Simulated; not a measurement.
Reactions of CH$_{3}$ClF$_{2}$SSi (`CS[Si](F)(F)Cl`).

Program: an electronic-structure code. Geometries: PBE0-D4/def2-TZVP. ΔE: electronic, gas phase. CCSD(T)/CBS adds triple-zeta CCSD(T) − MP2 to the extrapolated MP2 energy (def2 sets, frozen cores). This one scheme is used for every species, atoms too. DFT in def2-TZVPP. Open shells (•) are unrestricted, without spin–orbit coupling. Spin–orbit coupling would lower the free atoms: a little for F. def2 core potentials past Kr. For Br, Ge, Sn outer-core shells are correlated without core-valence functions, so the limit isn't a true one: a few kJ/mol of doubt a bond, and 10 to 20 or more in all where bonds break to atoms. Scalar relativity is left out up to krypton. Each species was taken in one conformer, which may not be the lowest.

```json
{"reaction": "`CS[Si](F)(F)Cl` → `[CH2]` (triplet) + `F[Si](F)(S)Cl`", "CCSD(T)/CBS(def2) (eV)": "?"}
{"reaction": "`CS[Si](F)(F)Cl` + HBr → `F[Si](F)(Cl)Br` + CH₃SH", "CCSD(T)/CBS(def2) (eV)": "-0.26"}
{"reaction": "`CS[Si](F)(F)Cl` + `C[S][SnH]([Cl])[Cl]` → `F[SiH](F)Cl` + `C[S][Sn]([Cl])([Cl])[S]C`", "CCSD(T)/CBS(def2) (eV)": "-0.10"}
{"reaction": "`CS[Si](F)(F)Cl` + CH₃OH → `CO[Si](F)(Cl)SC` + H–F", "CCSD(T)/CBS(def2) (eV)": "0.30"}
{"reaction": "`CS[Si](F)(F)Cl` + `CO[SiH2]Cl` → `CS[Si](F)(Cl)Cl` + `CO[SiH2]F`", "CCSD(T)/CBS(def2) (eV)": "0.05"}
{"reaction": "`CS[Si](F)(F)Cl` + NH₃ → `N[Si](F)(F)Cl` + CH₃SH", "CCSD(T)/CBS(def2) (eV)": "-0.11"}
{"reaction": "`CS[Si](F)(F)Cl` + `[NH2][GeH2][Cl]` → `F[Si](F)(Cl)[NH][GeH2][Cl]` + CH₃SH", "CCSD(T)/CBS(def2) (eV)": "?"}
{"reaction": "`CS[Si](F)(F)Cl` + `O[SiH3]` → `F[Si](F)(Cl)O[SiH3]` + CH₃SH", "CCSD(T)/CBS(def2) (eV)": "?"}
{"reaction": "`CS[Si](F)(F)Cl` → F• + `CS[Si](F)Cl`•", "CCSD(T)/CBS(def2) (eV)": "7.03"}
{"reaction": "`CS[Si](F)(F)Cl` + H–F → `CS[Si](F)(F)F` + HCl", "CCSD(T)/CBS(def2) (eV)": "-0.51"}
```

**Question.** Fill in the missing values. (An estimate is asked.)

**Answer.** The program gave: `CS[Si](F)(F)Cl` → `[CH2]` (triplet) + `F[Si](F)(S)Cl`: +4.42 eV; `CS[Si](F)(F)Cl` + `[NH2][GeH2][Cl]` → `F[Si](F)(Cl)[NH][GeH2][Cl]` + CH₃SH: -0.20 eV; `CS[Si](F)(F)Cl` + `O[SiH3]` → `F[Si](F)(Cl)O[SiH3]` + CH₃SH: -0.76 eV.

Largest T1 diagnostic: 0.013, for `CS[Si](F)Cl`•.

Wall-clock times of runs on species here (2 to 13 atoms): PBE0-D4/def2-TZVPP single point (24 runs), 0.15 to 14 s each on 2 to 4 threads, plus one NVIDIA H100 GPU for 3 of the runs; PBE0-D4/def2-TZVP vibrational analysis (20 runs), 1.2 s to 5.4 min each on 2 to 4 threads, plus one NVIDIA H100 GPU for one of the runs. They ran on various AMD EPYC, Arm Neoverse and Intel Xeon processors (where recorded). Some hosts and some GPUs were shared, so the times are rough. The program was a development build.
